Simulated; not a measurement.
Candidate structures and what became of them. [boric acid]+. Multiplicity 2 throughout.

Atoms are numbered as in this geometry, which each start damages in one way:

```xyz
7

O     -1.2319    -0.9450    -0.0565
B     -0.0974    -0.2141    -0.0177
O     -0.2066     1.1461     0.1252
O      1.0815    -0.8787    -0.1214
H     -2.0242    -0.4148     0.0210
H      0.6032     1.6527     0.1528
H      1.8754    -0.3461    -0.1035
```
Charge +1, spin multiplicity 2.

Calculation: B3LYP (VWN5)-D3(BJ)/def2-TZVP, unrestricted.

|  | start | first stationary point | final structure | point group | ΔE (kcal/mol) |
|---|---|---|---|---|---|
| A | positions of B2 and O3 exchanged | minimum | lost O–B, O–H; formed O–O, B–H (bonds: 1 B–H, 2 B–O, 2 H–O, 1 O–O) | Cs | 76.6 |
| B | positions of O1 and B2 exchanged | minimum of the loosely bound pieces | complex of BH2O2 + HO (closest contact O···H 1.6 Å, total charge +1) | Cs | 151.4 |
| C | bond O4-H7 stretched by 1.4 A | minimum | same bonds; against F: another conformation, H–O–B–O torsions 3/75/81/107/115/172° against 7/60/84/92/124/178° | C1 | 2.3 |
| D | bond O3-H6 stretched by 0.5 A | minimum | same bonds; against F: another conformation, H–O–B–O torsions 3/75/81/107/115/171° against 7/60/84/92/124/178° | C1 | 2.3 |
| E | all coordinates scaled by 0.88 | minimum | same bonds; against F: another conformation, H–O–B–O torsions 3/74/81/107/115/172° against 7/60/84/92/124/178° | C1 | 2.3 |
| F | every atom displaced at random, sigma 0.40 A | minimum | same bonds | C1 | 0.0 |

ΔE is the electronic energy of the final structure above the lowest one found. Bonds are judged by distance (1.2 times the sum of covalent radii, 1.32 for bridging hydrogen, 1.5 where pieces are held stiffly; atoms across a flat four-ring of two O, N, S or halogen bridges, and doubly bridged s-block atoms, are not joined). An optimiser finds the nearest stationary point, so a lower structure may exist.
B: Which piece holds the charge and spin is not read from the run.
B: Distances between the pieces and their soft modes are only loosely converged.
